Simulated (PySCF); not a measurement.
# `CB(C)C#C[C+](C)C`, [C₇H₁₂B]+, charge +1

Geometry:
```csv
atom,x (Å),y (Å),z (Å)
C1,-2.711,-1.336,0.458
B2,-2.019,-0.127,-0.278
C3,-2.868,0.913,-1.097
C4,-0.542,0.008,-0.180
C5,0.685,0.080,-0.075
C6,2.038,0.154,0.028
C7,2.654,0.958,1.089
C8,2.883,-0.571,-0.926
H9,-2.065,-1.889,1.130
H10,-3.584,-0.991,1.009
H11,-3.085,-2.028,-0.297
H12,-2.428,1.122,-2.070
H13,-3.896,0.597,-1.238
H14,-2.881,1.862,-0.562
H15,3.648,0.594,1.340
H16,2.026,1.025,1.976
H17,2.774,1.981,0.716
H18,2.346,-0.873,-1.822
H19,3.250,-1.479,-0.435
H20,3.770,0.010,-1.179
```

Total charge +1.

Computed with PySCF 2.14.0, GIAO HF/pcSseg-1 magnetisability, rotational g tensor and spin-rotation constants, non-relativistic, gas phase. Geometry: GFN2-xTB.

For an ion the centre-of-mass motion in the field is neglected.

(1) How diamagnetic is it, and how anisotropic?

(2) Split it along the inertial axes a, b, c into diamagnetic and paramagnetic parts about the centre of mass, with the quadrupole moment.

(3) And the rotational g tensor?

Answers

(1) Isotropic -1229 × 10⁻³⁰ J/T², or -74.0 × 10⁻⁶ cm³/mol; principal values -1365, -1329, -993 × 10⁻³⁰ J/T², anisotropy 355 × 10⁻³⁰ J/T² (root of half the summed squared differences of the principal values). The susceptibility is in cgs units.

(2) 
```tsv
axis	χ (10⁻⁶ cm³/mol)	diamagnetic (10⁻⁶ cm³/mol)	paramagnetic (10⁻⁶ cm³/mol)	summed x² of all electrons (Å²)	quadrupole Θ (D Å)
a	-59.8	-428.2	368.4	352.8	+31.29
b	-81.0	-1695.3	1614.3	54.1	-17.69
c	-81.2	-1726.2	1645.0	46.8	-13.60
```
Anisotropies 2χaa − χbb − χcc = +42.6 and 2χbb − χaa − χcc = -20.9 × 10⁻⁶ cm³/mol. Θ is traceless in Buckingham's convention.

(3) 
| axis | rotational constant (GHz) | g | nuclear part | electronic part |
| --- | --- | --- | --- | --- |
| a | 4.0598 | -0.0364 | 0.6663 | -0.7026 |
| b | 0.7778 | +0.0113 | 0.6012 | -0.5899 |
| c | 0.7654 | +0.0103 | 0.6019 | -0.5915 |

Asymmetric top; isotopes 11B, 12C, 1H; no vibrational averaging.

The PySCF run behind this (20 atoms in its input) needed 14 s of wall time on one thread of Arm Neoverse V2, with a peak memory of 0.94 GiB. The host was shared with other jobs.
